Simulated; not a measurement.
Isolated molecules relaxed with PBE0-D4/def2-TZVP; ΔE leaves out vibrations. CCSD(T)/CBS adds triple-zeta CCSD(T) − MP2 to the extrapolated MP2 energy (def2 sets, frozen cores). Functionals use def2-TZVPP. Elements past krypton have def2 core potentials. For In outer-core shells are correlated without core-valence functions, which leaves a few kJ/mol of doubt a bond. Each species was taken in one conformer, which may not be the lowest.

`FB(Cl)[O][InH2]` + `OC(F)(F)F` → `FB(Cl)OC(F)(F)F` + `[OH][InH2]`  (ligand exchange at a B–O bond)

```tsv
level	ΔE (kJ/mol)
CAM-B3LYP-D4	54.9
r2SCAN0	57.4
```

**Question.** What does CCSD(T)/CBS give? (Best estimate.)

**Answer.** The calculation gave: +55.1 kJ/mol. The listed levels differ from it by -0.2, 2.3 kJ/mol.

Largest T1 diagnostic among the species: 0.017.

At CCSD(T), def2-SVP lies +9.7 kJ/mol from the extrapolated value and def2-TZVPP +1.3 kJ/mol. In def2-TZVPP, CCSD(T) changes the Hartree–Fock value by −8.1 kJ/mol (the triples alone add −1.4 kJ/mol) and MP2 changes it by −7.6 kJ/mol.

CCSD(T)/CBS has its own doubt, a few kJ/mol and more with outer-core shells, so smaller differences from it don't rank the levels.

Wall-clock times of runs on species here: PBE0-D4/def2-TZVP vibrational analysis (4 runs), 24 s to 1.8 min each. They ran on 2 to 4 threads of AMD EPYC 7R13 or Intel Xeon 6975P-C (where recorded), plus one NVIDIA H100 GPU for one of the runs. Some shared hosts and GPUs; development build.
